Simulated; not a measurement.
`C[Se][GaH][F]` + H₂ → `C[Se][GaH2]` + H–F at 700 K and 1 bar (hydrogenolysis of a Ga–F bond).

Calculated with an electronic-structure code (gas phase, PBE0-D4/def2-TZVP geometries, no zero-point term in ΔE). CCSD(T)/CBS adds triple-zeta CCSD(T) − MP2 to the extrapolated MP2 energy (def2 sets, frozen cores). This one scheme is used for every species. For Ga, Se outer-core shells are correlated without core-valence functions, which leaves a few kJ/mol of doubt a bond. Scalar relativity is left out up to krypton. Each species was taken in one conformer, which may not be the lowest.

| species | CCSD(T)/CBS energy (Eh) | H − E (kJ/mol) | S (J/(mol·K)) |
| --- | --- | --- | --- |
| `C[Se][GaH][F]` | -4464.97288 | 191.5 | 456.3 |
| H₂ | -1.17544 | 46.8 | 155.3 |
| `C[Se][GaH2]` | -4365.72567 | 197.5 | 427.2 |
| H–F | -100.39570 | 45.2 | 198.5 |

H − E and S are ideal-gas, rigid-rotor, harmonic terms from PBE0-D4/def2-TZVP, for one conformer and one mirror image of each species. For small species the MP2-based limit differs from directly extrapolated CCSD(T) by up to some mEh (0.8 for H₂); such offsets cancel only in part. 1 Eh = 2625.50 kJ/mol, R = 8.31446 J/(mol·K).

Question: By hand: ΔE, ΔH, ΔS and ΔG.

Answer: ΔE = (-4365.72567) + (-100.39570) − (-4464.97288) − (-1.17544) = 0.02695 Eh = 70.8 kJ/mol. Δ(H − E) = 197.5 + 45.2 − 191.5 − 46.8 = 4.4, so ΔH = 75.2 kJ/mol. ΔS = 427.2 + 198.5 − 456.3 − 155.3 = 14.1 J/(mol·K). ΔG = 75.2 − 700 × (14.1)/1000 = 65.3 kJ/mol.

Question: By hand: the equilibrium constant, and the temperature at which ΔG would vanish if ΔH and ΔS stayed fixed.

Answer: log₁₀ K = −ΔG/(RT ln 10) = -4.9. ΔG = 0 at ΔH/ΔS = 5333 K, far beyond where these terms or the molecules hold.

The number of gas molecules stays the same, so ΔS is small and ΔH decides. A doubt of 5 kJ/mol in ΔE shifts log₁₀ K by 0.4 here. Other conformers and mirror images would add mixing entropy, several J/(mol·K) or more a flexible species. These are equilibria of isolated gas molecules and say nothing of rates. Largest T1 diagnostic: 0.012 (customary marks: 0.02 for closed shells, 0.045 for open ones).

Wall times of runs on species here (2 to 8 atoms): PBE0-D4/def2-TZVP relaxation (4 runs), 0.15 s to 2 min each; PBE0-D4/def2-TZVP vibrational analysis (4 runs), 0.15 s to 2.2 min each. They ran on 2 to 4 threads of Arm Neoverse V1 (where recorded). Some hosts were shared, and the program was a development build.
